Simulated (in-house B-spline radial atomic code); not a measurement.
# Ionising the einsteinium ion Es⁹⁺ with different functionals

Computed with a B-spline radial code for spherical atoms: scalar-relativistic (spin-free X2C) Hamiltonian, Fermi nucleus of rms radius 5.85048 fm, spin-polarised at highest spin, spherical fractional occupations for the functionals, and exact exchange of hybrids averaged over the configuration. The ionisation energy is the difference of two self-consistent energies, [Rn] 5f4 → [Xe] 4f14 5d10 5f7 6s2 6p2, without Breit or QED terms; ε is the level of the shell that loses the electron (its least bound occupied spin orbital). The two configurations differ by more than the removed electron. There is no spin-orbit coupling in this Hamiltonian.

```json
{"method": "PBE0", "rung": "global hybrid", "ΔSCF (eV)": "153.51", "-ε(6p) (eV)": "151.19"}
{"method": "B3LYP", "rung": "global hybrid", "ΔSCF (eV)": "154.95", "-ε(6p) (eV)": "150.74"}
{"method": "TPSSh", "rung": "global hybrid", "ΔSCF (eV)": "152.99", "-ε(6p) (eV)": "149.92"}
{"method": "BHandHLYP", "rung": "global hybrid", "ΔSCF (eV)": "154.93", "-ε(6p) (eV)": "153.17"}
{"method": "r2SCAN0", "rung": "global hybrid", "ΔSCF (eV)": "152.71", "-ε(6p) (eV)": "151.63"}
{"method": "B97-1", "rung": "global hybrid", "ΔSCF (eV)": "154.43", "-ε(6p) (eV)": "150.84"}
{"method": "HSE06", "rung": "range-separated hybrid", "ΔSCF (eV)": "153.41", "-ε(6p) (eV)": "150.66"}
{"method": "wB97X", "rung": "range-separated hybrid", "ΔSCF (eV)": "153.91", "-ε(6p) (eV)": "153.54"}
{"method": "CAM-B3LYP", "rung": "range-separated hybrid", "ΔSCF (eV)": "155.12", "-ε(6p) (eV)": "152.64"}
{"method": "LC-wPBE", "rung": "range-separated hybrid", "ΔSCF (eV)": "153.54", "-ε(6p) (eV)": "154.03"}
```

(1) Among the functionals, which spreads more, the ΔSCF values or the orbital energies?

(2) How do they compare with the NIST value?

Answers

(1) The orbital energies: ΔSCF values span about 2.41 eV and the orbital energies 4.11 eV.

(2) NIST lists 157 eV ± 7 (tabulated theory, ground level to ground level). Errors run from -4.29 to -1.88 eV; all lie within about twice that uncertainty, so the table can't rank the methods.

Run times: 10 timed runs behind this took 0.42 to 1.8 s of wall time each (median 0.53 s), on one thread (processor not recorded).
